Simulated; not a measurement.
A set of 12 reactions (ligand exchange), with CCSD(T)/CBS values in kJ/mol:

| reaction | ΔE |
| --- | --- |
| `[BH2][AlH][SbH2]` + `N[SiH](O)F` → `N[SiH](F)[O][SbH2]` + `[BH2][AlH2]` | 63.6 |
| `BC1C=CN1` + `[OH][AlH][CH2]S` → `B[O][AlH][CH2]S` + `C1=CNC1` | -109.4 |
| `C=C=[C](F)[SnH3]` + `[AlH2][SH]` → `[AlH2][S][SnH3]` + `C=C=CF` | -81.6 |
| `CCBSC` + `N[SiH3]` → `CCBN[SiH3]` + CH₃SH | -33.8 |
| `OB/C=N/CS` + `OCS` → `OBSCO` + `C=NCS` | -71.8 |
| `F[SiH2][S][AlH2]` + `O[Si](O)(O)O` → `O[Si](O)(O)O[SiH2]F` + `[AlH2][SH]` | -56.3 |
| `[CH3][Al]([CH3])[C]#N` + `O=C/C=C\O` → `[CH3][Al-]1([CH3])[O]C=CC=[O+]1` + `C#N` | -175.4 |
| `[OH][GeH]([F])[SiH3]` + `CN[SiH2]O` → `CN([SiH3])[SiH2]O` + `[OH][GeH2][F]` | -38.6 |
| `CN[Si](Cl)(Cl)Cl` + CH₃NH₂ → `CN[Si](Cl)(Cl)NC` + HCl | 19.7 |
| `BBN` + CH₃NH₂ → `CNBN` + BH₃ | -113.7 |
| `N[SiH2]B(F)F` + `CC(=O)O` → `CC(=O)OB(F)F` + `N[SiH3]` | -112.6 |
| `[K][Br]` + H₂S → `[SH][K]` + HBr | 107.2 |

Gas-phase electronic energies from the program, PBE0-D4/def2-TZVP geometries. CBS: MP2 limit from def2 TZ/QZ plus the TZ coupled-cluster correction, frozen cores. This one scheme is used for every species. Double bonds are as drawn, so ΔE can hold a change between cis and trans. DFT in def2-TZVPP. B3LYP here is the variant with VWN-RPA as its local correlation; programs differ in this. Elements past krypton have def2 core potentials. For Br, Ge, K, Sb, Sn outer-core shells are correlated without core-valence functions, which leaves a few kJ/mol of doubt a bond. Scalar relativity is left out up to krypton. One conformer a species, not always the lowest.

Problem. Give the mean, mean absolute and largest difference (level minus CCSD(T)/CBS, kJ/mol) for: PBE-D4, r2SCAN-D4, B3LYP-D4, B2PLYP, PBE, r2SCAN, PBE0, B3LYP, HF/def2-TZVPP, CCSD/def2-TZVPP, MP2/def2-QZVPP, SCS-MP2/def2-QZVPP, HF/CBS(def2), MP2/CBS(def2). (An estimate is asked.)

Solution. The program gave:
```tsv
level	mean	mean absolute	largest
PBE-D4	9.7	11.2	22.1
r2SCAN-D4	3.4	4.6	13.0
B3LYP-D4	-1.3	3.4	-8.9
B2PLYP	0.2	3.3	6.4
PBE	11.7	12.8	25.1
r2SCAN	4.1	5.1	12.9
PBE0	8.0	8.4	15.4
B3LYP	1.8	5.7	12.1
HF/def2-TZVPP	-9.9	16.2	-52.4
CCSD/def2-TZVPP	-2.0	4.4	-11.0
MP2/def2-QZVPP	-0.1	4.3	12.5
SCS-MP2/def2-QZVPP	-2.9	3.9	-9.0
HF/CBS(def2)	-11.5	17.3	-53.5
MP2/CBS(def2)	0.6	4.7	13.3
```

The largest T1 diagnostic in the set is 0.018, for `O=C/C=C\O` (customary mark 0.02).

CCSD(T)/CBS is a level of theory with its own doubt, and the functionals carry their triple-zeta basis error, so these figures describe this set and don't rank the functionals.

Wall-clock times of runs on species here (2 to 17 atoms): PBE-D4/def2-TZVPP single point (45 runs), 0.2 to 14 s each on 2 to 8 threads, plus one NVIDIA H100 GPU for 4 of the runs; r2SCAN-D4/def2-TZVPP single point (45 runs), 0.45 to 14 s each on 2 to 8 threads, plus one NVIDIA H100 GPU for 4 of the runs; MP2/def2-QZVPP single point (31 runs), 4.9 to 49 s each on 2 to 8 threads, plus one NVIDIA H100 GPU for 4 of the runs; PBE0-D4/def2-TZVP vibrational analysis (36 runs), 1.5 s to 4.1 min each on 2 to 8 threads, plus one NVIDIA H100 GPU for one of the runs. They ran on various AMD EPYC, Arm Neoverse and Intel Xeon processors (where recorded). Some hosts and some GPUs were shared, so the times are rough. The program was a development build.
